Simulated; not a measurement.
The same path of C4H14N2Si (21 atoms, charge 0, multiplicity 1) was run twice with different band settings. Lost on the way: Si1–H2. Made: H2–N3.

These are results of RKS PBE/6-31G* in the program, not measurements.

Relaxed end points:

```xyz
21
Properties=species:S:1:pos:R:3
Si 0.208 0.718 0.830
H 0.452 1.723 1.916
N 1.790 0.051 0.494
C 1.959 -1.216 -0.205
H 1.045 -1.826 -0.113
H 2.180 -1.087 -1.287
H 2.797 -1.794 0.237
C 2.989 0.878 0.486
H 3.297 1.183 -0.538
H 2.825 1.792 1.081
H 3.842 0.330 0.937
N -0.759 1.579 -0.347
C -1.545 0.882 -1.356
H -1.756 -0.150 -1.030
H -2.517 1.393 -1.512
H -1.036 0.834 -2.343
C -0.510 2.976 -0.673
H 0.088 3.104 -1.602
H -1.467 3.517 -0.820
H 0.032 3.470 0.152
H -0.627 -0.472 1.196
```

```xyz
21
Properties=species:S:1:pos:R:3
Si -0.183 1.133 1.281
H 1.955 -0.262 1.833
N 1.723 0.082 0.890
C 1.658 -1.067 -0.037
H 0.925 -1.793 0.344
H 1.311 -0.701 -1.016
H 2.642 -1.559 -0.165
C 2.746 1.069 0.486
H 2.440 1.507 -0.477
H 2.780 1.872 1.238
H 3.747 0.609 0.376
N -0.617 1.614 -0.374
C -1.210 0.794 -1.421
H -1.395 -0.224 -1.046
H -2.180 1.218 -1.764
H -0.560 0.726 -2.323
C -0.449 2.999 -0.795
H 0.255 3.096 -1.652
H -1.414 3.445 -1.121
H -0.059 3.601 0.042
H -0.827 -0.276 1.206
```

Common settings: spring 5.0 eV/Å²; optimiser quadratic models (default); start path through a guess of the saddle point; force threshold 0.03 eV/Å; iteration limit 60; end points relaxed.

| run | movable images | climbing image |
| --- | --- | --- |
| 1 | 5 | yes |
| 2 | 4 | no |

(1) What does each run give, and how far can it be trusted?

Results:

(1) Run 1: converged after 34 iterations, highest image 2.541 eV above the first end. Neighbouring images differ by up to 2.2 eV, so the band resolves the path poorly. A vibrational analysis at the climbing image gives one clearly imaginary mode, 1317i cm⁻¹: a first-order saddle point.
Run 2: converged after 30 iterations, highest image 1.226 eV above the first end. No image climbed, so the highest image needn't sit at the top of the path. A band with more images between the same ends climbed to 2.54 eV, so this one has probably stepped over the top.
The orbitals stay closed-shell, which can raise the energy where a bond breaks towards radicals; this wasn't checked here.

Wall times: PBE/6-31G* relaxation (2 runs, 21 atoms), 29 to 46 s each; PBE/6-31G* vibrational analysis, 2.8 min; PBE/6-31G* path search (2 runs, 21 atoms), 3.9 to 5.5 min each. They ran on 4 threads of Arm Neoverse V2. Launch command: `dft run input.yaml --threads 4 --pin off --max-ram 5120MiB --backend cpu --events-out ev --progress --plain --runs-dir out`. The times give a sense of scale, and aren't a controlled comparison. The hosts were shared, and the program was a development build.
